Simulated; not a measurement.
One change: `O[SiH2]CCl` becomes `B[SiH2]CCl`.

PBE0-D4/def2-TZVP geometries, multiplicity 1. Each molecule was computed in one conformer, which needn't be the lowest.

```
                                        property  `O[SiH2]CCl`
             HOMO energy (B3LYP/def2-TZVPP) / eV         -7.94
             LUMO energy (B3LYP/def2-TZVPP) / eV         -0.27
           HOMO–LUMO gap (B3LYP/def2-TZVPP) / eV          7.67
size of the dipole moment (B3LYP/def2-TZVPP) / D          0.93
  size of the dipole moment (PBE/def2-TZVPP) / D          0.86
               LUMO energy (PBE/def2-TZVPP) / eV         -1.01
```

(1) What does the change do to each property? (Estimate.)

## Answers

(1) The calculation gave: 
```json
{"property": "HOMO energy (B3LYP/def2-TZVPP) / eV", "`B[SiH2]CCl`": "-7.57", "shift": "0.37"}
{"property": "LUMO energy (B3LYP/def2-TZVPP) / eV", "`B[SiH2]CCl`": "-1.16", "shift": "-0.89"}
{"property": "HOMO–LUMO gap (B3LYP/def2-TZVPP) / eV", "`B[SiH2]CCl`": "6.41", "shift": "-1.26"}
{"property": "size of the dipole moment (B3LYP/def2-TZVPP) / D", "`B[SiH2]CCl`": "2.19", "shift": "1.26"}
{"property": "size of the dipole moment (PBE/def2-TZVPP) / D", "`B[SiH2]CCl`": "2.26", "shift": "1.40"}
{"property": "LUMO energy (PBE/def2-TZVPP) / eV", "`B[SiH2]CCl`": "-1.95", "shift": "-0.94"}
```

With PBE0 the HOMO rises by 0.42 eV and the LUMO falls by 0.95 eV, so the gap narrows by about 1.37 eV. PBE moves the HOMO by 0.25 eV and ωB97M-V by 0.51 eV. The zero-point energy changes by 17.3 kJ/mol with +3 modes. Dipoles are sizes alone; their direction can turn.

B3LYP here is the variant with VWN-RPA as its local correlation; programs differ in this.

Positive LUMOs are unbound, so they and the gaps depend on the basis.

Wall-clock times of runs on species here (9 to 10 atoms): PBE0-D4/def2-TZVPP single point (2 runs), 4 to 4.1 s each; B97M-V/def2-TZVPP single point (2 runs), 13 to 15 s each; wB97M-V/def2-TZVPP single point (2 runs), 15 to 17 s each; PBE0-D4/def2-TZVP relaxation (2 runs), 36 to 49 s each; PBE0-D4/def2-TZVP vibrational analysis (2 runs), 2.3 to 2.9 min each. They ran on 2 threads of Arm Neoverse V1 or Arm Neoverse V2. The hosts were shared, so the times are rough. The program was a development build.
